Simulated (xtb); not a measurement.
xtb input (GFN2-xTB):

```bash
xtb mol.xyz --gfn 2 --ohess tight --chrg 1 --uhf 0
```
mol.xyz:
```
17

C     -2.55340198     0.23333750    -0.32634215
C     -1.36827427    -0.60911910     0.07995249
C     -0.06080399     0.15215925    -0.03625031
O      0.03825592     1.29372672    -0.45676931
C      1.23773390    -0.64051987     0.34644367
C      2.47111501     0.18020475     0.23666427
H     -2.62378588     1.11964687     0.25092166
H     -2.49323392     0.50337599    -1.40361234
H     -3.45644738    -0.36052485    -0.18198684
H     -1.46128146    -0.92276242     1.12658306
H     -1.30491476    -1.49734997    -0.48222487
H      1.08384581    -0.90816342     1.41916436
H      1.23594000    -1.48259026    -0.27887483
H      3.37409856    -0.41929802     0.48869626
H      2.45109975     1.14313789     0.80981667
H      2.58744181     0.50901001    -0.81852283
H      0.86247370     1.62016589    -0.88776459
```

Output:

```
           -------------------------------------------------
          |                Calculation Setup                |
           -------------------------------------------------

           -------------------------------------------------
          |                 G F N 2 - x T B                 |
           -------------------------------------------------

        Reference                      10.1021/acs.jctc.8b01176
      * Hamiltonian:
        H0-scaling (s, p, d)           1.850000    2.230000    2.230000
        zeta-weighting                 0.500000
      * Dispersion:
        s8                             2.700000
        a1                             0.520000
        a2                             5.000000
        s9                             5.000000
      * Repulsion:
        kExp                           1.500000    1.000000
        rExp                           1.000000
      * Coulomb:
        alpha                          2.000000
        third order                    shell-resolved
        anisotropic                    true
        a3                             3.000000
        a5                             4.000000
        cn-shift                       1.200000
        cn-exp                         4.000000
        max-rad                        5.000000

          ...................................................
          :                      SETUP                      :
          :.................................................:
          :  # basis functions                  35          :
          :  # atomic orbitals                  35          :
          :  # shells                           23          :
          :  # electrons                        36          :
          :  max. iterations                   250          :
          :  Hamiltonian                  GFN2-xTB          :
          :  restarted?                      false          :
          :  GBSA solvation                  false          :
          :  PC potential                    false          :
          :  electronic temp.          300.0000000     K    :
          :  accuracy                    1.0000000          :
          :  -> integral cutoff          0.2500000E+02      :
          :  -> integral neglect         0.1000000E-07      :
          :  -> SCF convergence          0.1000000E-05 Eh   :
          :  -> wf. convergence          0.1000000E-03 e    :
          :  Broyden damping             0.4000000          :
          :  net charge                          1          :
          :  unpaired electrons                  0          :
          ...................................................

 iter      E             dE          RMSdq      gap      omega  full diag
   1    -20.1142897 -0.201143E+02  0.361E+00    4.96       0.0  T
   2    -20.1734475 -0.591577E-01  0.211E+00    3.21       1.0  T
   3    -20.1785969 -0.514947E-02  0.132E+00    3.40       1.0  T
   4    -20.1829804 -0.438347E-02  0.272E-01    2.72       1.0  T
   5    -20.1833814 -0.400949E-03  0.107E-01    2.95       1.0  T
   6    -20.1834778 -0.964138E-04  0.470E-02    2.88       1.0  T
[...]
          |               Frequency Printout                |
           -------------------------------------------------
 projected vibrational frequencies (cm⁻¹)
eigval :       -0.00    -0.00    -0.00     0.00     0.00     0.00
eigval :      -33.83    66.46   200.04   210.40   259.24   310.30
eigval :      415.70   443.54   568.36   638.10   766.65   798.98
eigval :      834.39   978.99   989.42  1033.38  1057.04  1066.37
eigval :     1086.59  1109.00  1160.40  1189.87  1190.46  1280.73
eigval :     1325.09  1359.23  1382.16  1421.15  1422.23  1470.15
eigval :     1476.01  1478.37  1503.10  1508.46  2913.95  2931.41
eigval :     2946.32  2965.50  3024.33  3031.25  3063.84  3066.97
eigval :     3076.74  3082.89  3218.01
 reduced masses (amu)
   1: 11.09   2: 10.56   3: 10.10   4:  9.96   5: 10.50   6: 10.58   7:  5.36   8:  9.27
   9:  9.51  10:  1.89  11:  1.82  12: 11.31  13:  9.90  14:  6.21  15:  9.12  16:  3.32
  17:  3.10  18:  4.80  19:  8.89  20:  2.22  21:  7.17  22:  4.62  23:  5.86  24:  5.46
  25:  7.23  26:  8.51  27:  3.71  28:  4.35  29:  2.90  30:  5.37  31:  3.55  32:  3.21
  33:  6.52  34:  3.09  35:  3.31  36:  2.77  37:  1.49  38:  1.78  39:  1.49  40: 10.34
  41:  1.93  42:  1.93  43:  1.53  44:  1.54  45:  1.57  46:  1.98  47:  1.96  48:  1.56
  49:  1.64  50:  1.68  51:  1.83
 IR intensities (km·mol⁻¹)
   1:  1.14   2:  8.79   3: 10.95   4:  4.57   5:  5.53   6:  4.45   7:  0.03   8:  7.14
   9:  0.65  10:  0.59  11:  0.01  12:  4.39  13:  0.28  14: 28.40  15: 20.67  16: 49.26
  17: 13.61  18:158.34  19: 14.23  20: 10.54  21: 42.74  22: 25.90  23:  7.29  24:  2.60
  25: 46.75  26:  1.47  27:  0.04  28: 79.77  29:  4.10  30: 60.40  31:170.07  32:235.89
  33: 60.62  34: 11.99  35:  9.63  36:  8.93  37: 14.17  38: 22.71  39: 18.13  40:229.15
  41:  3.41  42:  9.53  43: 19.84  44:  8.60  45:  3.19  46:  9.63  47:  4.58  48:  3.12
  49:  0.26  50:  0.87  51:219.08
 Raman intensities (Ä⁴*amu⁻¹)
   1:  0.00   2:  0.00   3:  0.00   4:  0.00   5:  0.00   6:  0.00   7:  0.00   8:  0.00
   9:  0.00  10:  0.00  11:  0.00  12:  0.00  13:  0.00  14:  0.00  15:  0.00  16:  0.00
  17:  0.00  18:  0.00  19:  0.00  20:  0.00  21:  0.00  22:  0.00  23:  0.00  24:  0.00
  25:  0.00  26:  0.00  27:  0.00  28:  0.00  29:  0.00  30:  0.00  31:  0.00  32:  0.00
  33:  0.00  34:  0.00  35:  0.00  36:  0.00  37:  0.00  38:  0.00  39:  0.00  40:  0.00
  41:  0.00  42:  0.00  43:  0.00  44:  0.00  45:  0.00  46:  0.00  47:  0.00  48:  0.00
  49:  0.00  50:  0.00  51:  0.00
 output can be read by thermo (or use thermo option).
 writing <g98.out> molden fake output.
 recommended (thermochemical) frequency scaling factor: 1.0
           -------------------------------------------------
          |             Thermodynamic Functions             |
           -------------------------------------------------

cs  symmetry found (for desy threshold:  0.10E+00) used in thermo

          ...................................................
          :                      SETUP                      :
          :.................................................:
          :  # frequencies                          44      :
          :  # imaginary freq.                       1      :
          :  linear?                             false      :
          :  only rotor calc.                    false      :
          :  symmetry                               cs      :
          :  rotational number                       1      :
          :  scaling factor                  1.0000000      :
          :  rotor cutoff                   50.0000000 cm⁻¹ :
          :  imag. cutoff                  -20.0000000 cm⁻¹ :
          :.................................................:

    mode    ω/cm⁻¹     T·S(HO)/kcal·mol⁻¹    T·S(FR)/kcal·mol⁻¹   T·S(vib)
Note: The following floating-point exceptions are signalling: IEEE_UNDERFLOW_FLAG IEEE_DENORMAL
normal termination of xtb
   ------------------------------------------------------------------------
       1     66.46    -1.26878 ( 75.74%)    -0.97188 ( 24.26%)    -1.19675
       2    200.04    -0.63587 ( 99.61%)    -0.64569 (  0.39%)    -0.63591
       3    210.40    -0.60829 ( 99.68%)    -0.63074 (  0.32%)    -0.60836
       4    259.24    -0.49697 ( 99.86%)    -0.56892 (  0.14%)    -0.49707
   ------------------------------------------------------------------------

   temp. (K)  partition function   enthalpy   heat capacity  entropy
                                   cal/mol     cal/K/mol   cal/K/mol   J/K/mol
 298.15  VIB   27.9                 2671.891     19.709     15.337
         ROT  0.162E+06              888.752      2.981     26.817
         INT  0.452E+07             3560.643     22.690     42.154
         TR   0.787E+27             1481.254      4.968     39.290
         TOT                        5041.8969    27.6583    81.4439   340.7611

       T/K    H(0)-H(T)+PV         H(T)/Eh          T*S/Eh         G(T)/Eh
   ------------------------------------------------------------------------
    298.15    0.803477E-02    0.156848E+00    0.386966E-01    0.118152E+00
   ------------------------------------------------------------------------

         :::::::::::::::::::::::::::::::::::::::::::::::::::::
         ::                  THERMODYNAMIC                  ::
         :::::::::::::::::::::::::::::::::::::::::::::::::::::
         :: total free energy         -19.813536707210 Eh   ::
         ::.................................................::
         :: total energy              -19.931688415978 Eh   ::
         :: zero point energy           0.148813542723 Eh   ::
         :: G(RRHO) w/o ZPVE           -0.030661833955 Eh   ::
         :: G(RRHO) contrib.            0.118151708768 Eh   ::
         :::::::::::::::::::::::::::::::::::::::::::::::::::::
imag cut-off (cm-1) :    5.00
 found            1  significant imaginary frequency
 writing imag mode distorted coords to xtbhess.xyz
 for further optimization.

optimized geometry written to: xtbopt.xyz

           -------------------------------------------------
          | TOTAL ENERGY              -19.931688415978 Eh   |
          | TOTAL ENTHALPY            -19.774840099074 Eh   |
          | TOTAL FREE ENERGY         -19.813536707210 Eh   |
          | GRADIENT NORM               0.000165771590 Eh/α |
          | HOMO-LUMO GAP               2.951846549749 eV   |
           -------------------------------------------------

------------------------------------------------------------------------
------------------------------------------------------------------------
 total:
 SCF:
 ANC optimizer:
 analytical hessian:
```
